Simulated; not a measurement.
Ionisation ladder of lawrencium, from Lr LXVII to Lr LXXXVIII. Each ion is in the ground configuration listed by NIST, and IE = E(next ion) - E(this ion). All-electron calculation, scalar-relativistic Kohn-Sham, PBEsol, spin-polarised, spherical densities, finite nucleus; open shells are filled with parallel spins first (spin-orbit coupling, left out, can overturn this in heavy ions); Fermi nuclear charge, rms radius 5.95 fm (estimated from 0.836 A^(1/3) + 0.57 fm). Program: a radial shooting solver on a logarithmic mesh with Libxc functionals.

[
 {"species": "Lr LXVII", "configuration": "[Kr] 4d1", "E (hartree)": "-33705.9917", "IE, Delta-SCF (eV)": "4576.0", "-e(HOMO) (eV)": "4535.6", "HOMO": "4d up", "<r> HOMO (bohr)": "0.259", "IE, NIST (eV)": "4630", "kind": "theory", "error (eV)": "-54.0"},
 {"species": "Lr LXVIII", "configuration": "[Kr]", "E (hartree)": "-33537.8271", "IE, Delta-SCF (eV)": "5133.0", "-e(HOMO) (eV)": "5094.6", "HOMO": "4p", "<r> HOMO (bohr)": "0.260", "IE, NIST (eV)": "4990", "kind": "theory", "error (eV)": "+143.0"},
 {"species": "Lr LXIX", "configuration": "[Ar] 3d10 4s2 4p5", "E (hartree)": "-33349.1913", "IE, Delta-SCF (eV)": "5218.7", "-e(HOMO) (eV)": "5180.6", "HOMO": "4p down", "<r> HOMO (bohr)": "0.259", "IE, NIST (eV)": "5070", "kind": "theory", "error (eV)": "+148.7"},
 {"species": "Lr LXX", "configuration": "[Ar] 3d10 4s2 4p4", "E (hartree)": "-33157.4087", "IE, Delta-SCF (eV)": "5302.9", "-e(HOMO) (eV)": "5265.6", "HOMO": "4p down", "<r> HOMO (bohr)": "0.258", "IE, NIST (eV)": "5160", "kind": "theory", "error (eV)": "+142.9"},
 {"species": "Lr LXXI", "configuration": "[Ar] 3d10 4s2 4p3", "E (hartree)": "-32962.5294", "IE, Delta-SCF (eV)": "5412.1", "-e(HOMO) (eV)": "5372.8", "HOMO": "4p up", "<r> HOMO (bohr)": "0.257", "IE, NIST (eV)": "5250", "kind": "theory", "error (eV)": "+162.1"},
 {"species": "Lr LXXII", "configuration": "[Ar] 3d10 4s2 4p2", "E (hartree)": "-32763.6376", "IE, Delta-SCF (eV)": "5499.2", "-e(HOMO) (eV)": "5460.2", "HOMO": "4p up", "<r> HOMO (bohr)": "0.256", "IE, NIST (eV)": "5920", "kind": "theory", "error (eV)": "-420.8"},
 {"species": "Lr LXXIII", "configuration": "[Ar] 3d10 4s2 4p1", "E (hartree)": "-32561.5470", "IE, Delta-SCF (eV)": "5584.8", "-e(HOMO) (eV)": "5546.6", "HOMO": "4p up", "<r> HOMO (bohr)": "0.255", "IE, NIST (eV)": "6030", "kind": "theory", "error (eV)": "-445.2"},
 {"species": "Lr LXXIV", "configuration": "[Ar] 3d10 4s2", "E (hartree)": "-32356.3106", "IE, Delta-SCF (eV)": "6319.4", "-e(HOMO) (eV)": "6279.3", "HOMO": "4s", "<r> HOMO (bohr)": "0.240", "IE, NIST (eV)": "6290", "kind": "theory", "error (eV)": "+29.4"},
 {"species": "Lr LXXV", "configuration": "[Ar] 3d10 4s1", "E (hartree)": "-32124.0758", "IE, Delta-SCF (eV)": "6420.3", "-e(HOMO) (eV)": "6379.8", "HOMO": "4s up", "<r> HOMO (bohr)": "0.239", "IE, NIST (eV)": "6390", "kind": "theory", "error (eV)": "+30.3"},
 {"species": "Lr LXXVI", "configuration": "[Ar] 3d10", "E (hartree)": "-31888.1326", "IE, Delta-SCF (eV)": "10060.6", "-e(HOMO) (eV)": "9970.4", "HOMO": "3d", "<r> HOMO (bohr)": "0.116", "IE, NIST (eV)": "9920", "kind": "theory", "error (eV)": "+140.6"},
 {"species": "Lr LXXVII", "configuration": "[Ar] 3d9", "E (hartree)": "-31518.4114", "IE, Delta-SCF (eV)": "10256.6", "-e(HOMO) (eV)": "10165.9", "HOMO": "3d down", "<r> HOMO (bohr)": "0.115", "IE, NIST (eV)": "10110", "kind": "theory", "error (eV)": "+146.6"},
 {"species": "Lr LXXVIII", "configuration": "[Ar] 3d8", "E (hartree)": "-31141.4878", "IE, Delta-SCF (eV)": "10453.4", "-e(HOMO) (eV)": "10362.3", "HOMO": "3d down", "<r> HOMO (bohr)": "0.115", "IE, NIST (eV)": "10310", "kind": "theory", "error (eV)": "+143.4"},
 {"species": "Lr LXXIX", "configuration": "[Ar] 3d7", "E (hartree)": "-30757.3330", "IE, Delta-SCF (eV)": "10650.7", "-e(HOMO) (eV)": "10559.4", "HOMO": "3d down", "<r> HOMO (bohr)": "0.114", "IE, NIST (eV)": "10520", "kind": "theory", "error (eV)": "+130.7"},
 {"species": "Lr LXXX", "configuration": "[Ar] 3d6", "E (hartree)": "-30365.9255", "IE, Delta-SCF (eV)": "10848.4", "-e(HOMO) (eV)": "10757.0", "HOMO": "3d down", "<r> HOMO (bohr)": "0.114", "IE, NIST (eV)": "10720", "kind": "theory", "error (eV)": "+128.4"},
 {"species": "Lr LXXXI", "configuration": "[Ar] 3d5", "E (hartree)": "-29967.2556", "IE, Delta-SCF (eV)": "11102.5", "-e(HOMO) (eV)": "11007.9", "HOMO": "3d up", "<r> HOMO (bohr)": "0.113", "IE, NIST (eV)": "10920", "kind": "theory", "error (eV)": "+182.5"},
 {"species": "Lr LXXXII", "configuration": "[Ar] 3d4", "E (hartree)": "-29559.2450", "IE, Delta-SCF (eV)": "11306.8", "-e(HOMO) (eV)": "11211.7", "HOMO": "3d up", "<r> HOMO (bohr)": "0.112", "IE, NIST (eV)": "11470", "kind": "theory", "error (eV)": "-163.2"},
 {"species": "Lr LXXXIII", "configuration": "[Ar] 3d3", "E (hartree)": "-29143.7280", "IE, Delta-SCF (eV)": "11511.8", "-e(HOMO) (eV)": "11416.4", "HOMO": "3d up", "<r> HOMO (bohr)": "0.112", "IE, NIST (eV)": "11680", "kind": "theory", "error (eV)": "-168.2"},
 {"species": "Lr LXXXIV", "configuration": "[Ar] 3d2", "E (hartree)": "-28720.6767", "IE, Delta-SCF (eV)": "11717.4", "-e(HOMO) (eV)": "11621.7", "HOMO": "3d up", "<r> HOMO (bohr)": "0.111", "IE, NIST (eV)": "11910", "kind": "theory", "error (eV)": "-192.6"},
 {"species": "Lr LXXXV", "configuration": "[Ar] 3d1", "E (hartree)": "-28290.0713", "IE, Delta-SCF (eV)": "11923.1", "-e(HOMO) (eV)": "11827.4", "HOMO": "3d up", "<r> HOMO (bohr)": "0.111", "IE, NIST (eV)": "12120", "kind": "theory", "error (eV)": "-196.9"},
 {"species": "Lr LXXXVI", "configuration": "[Ar]", "E (hartree)": "-27851.9039", "IE, Delta-SCF (eV)": "13167.6", "-e(HOMO) (eV)": "13086.5", "HOMO": "3p", "<r> HOMO (bohr)": "0.123", "IE, NIST (eV)": "12710", "kind": "theory", "error (eV)": "+457.6"},
 {"species": "Lr LXXXVII", "configuration": "[Ne] 3s2 3p5", "E (hartree)": "-27368.0036", "IE, Delta-SCF (eV)": "13351.0", "-e(HOMO) (eV)": "13270.4", "HOMO": "3p down", "<r> HOMO (bohr)": "0.122", "IE, NIST (eV)": "12890", "kind": "theory", "error (eV)": "+461.0"},
 {"species": "Lr LXXXVIII", "configuration": "[Ne] 3s2 3p4", "E (hartree)": "-26877.3645", "IE, Delta-SCF (eV)": "13530.8", "-e(HOMO) (eV)": "13451.9", "HOMO": "3p down", "<r> HOMO (bohr)": "0.122", "IE, NIST (eV)": "13090", "kind": "theory", "error (eV)": "+440.8"}
]

Reference values: NIST Atomic Spectra Database (exp. = measured, semi-emp. = semi-empirical, theory = theoretical value adopted there). The ionisation energy per charge of the ion left behind rises most, in proportion, at Lr LXXVI ([Ar] 3d10), from 85.605 to 132.38 eV. Open shells are spherical and high-spin; term and fine-structure splittings are not resolved. Spin-orbit splitting is averaged out at the scalar-relativistic level.

Timing: 23 timed runs behind this needed 0.12 to 0.2 s of wall time each (median 0.14 s), on one thread (processor not recorded).
